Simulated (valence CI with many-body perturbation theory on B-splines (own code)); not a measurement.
## Hs⁹⁵⁺: key properties

Calculated by relativistic CI+MBPT: three valence electrons over a frozen Dirac-Fock core [Ne], radial functions for each j: 11 s, 11 p, 9 d, 7 f, 5 g, 2 h, 1 i, with the one-electron correlation potential Σ1 (screened to all orders), the two-electron term Σ2, the three-electron term Σ3, Breit, model QED; selected single and double excitations, second order for the rest (own B-spline code, finite nucleus).

The last digits are not significant, and no measured levels were compared; by estimate large intervals hold to a few tenths of a per cent, small ones and those within an open d or f shell to about a per cent.

Levels are named by their leading jj configuration (3d3/2^4 stands for four electrons in 3d with j = 3/2), which in mixed levels can hold well under half, so a name can repeat and another be missing.

Rates and lifetimes use the calculated energies. Strong lines usually hold to 10 to 20 %, long lifetimes can be off by a factor of two.

Q: What is the ground level?

A: (3s^2 3p1/2) J=1/2, composition 100 % 3s²3p ²P°, g = 0.617.

Q: Where does the other parity begin?

A: At (3s 3p1/2^2) J=1/2, 316.7 eV.

Q: Among levels below 6649.4 eV, which E1 lines absorb most strongly from the ground level?

A: to (3s^2 3d3/2) J=3/2 at 0.4340 nm, f = 1.06; to (3s 3p1/2 3p3/2) J=1/2 at 0.4420 nm, f = 0.374; to (3s 3p1/2 3p3/2) J=3/2 at 0.4463 nm, f = 0.0761.

Q: What are the static dipole polarisabilities of the lowest levels?

A: (3s^2 3p1/2) J=1/2 0.000332 bohr³, of which the core gives 7.42e-06.

Q: How well does LS coupling describe the low levels?

A: Among the lowest 20 levels the leading LS term, summed over configurations, holds 60 % on average. For single configurations the figures are 56 % in LS and 92 % in jj coupling. Terms mix most in the J = 5/2 level at 3936.2 eV, where the leading one holds 37 %.

Q: What is the ionisation energy?

A: 17711 eV; NIST lists 17700 ± 400 eV (theoretical).

Run time: the run behind this took 98 s of wall time on one thread of Arm Neoverse V2. The host was shared with other jobs, which can slow a run.
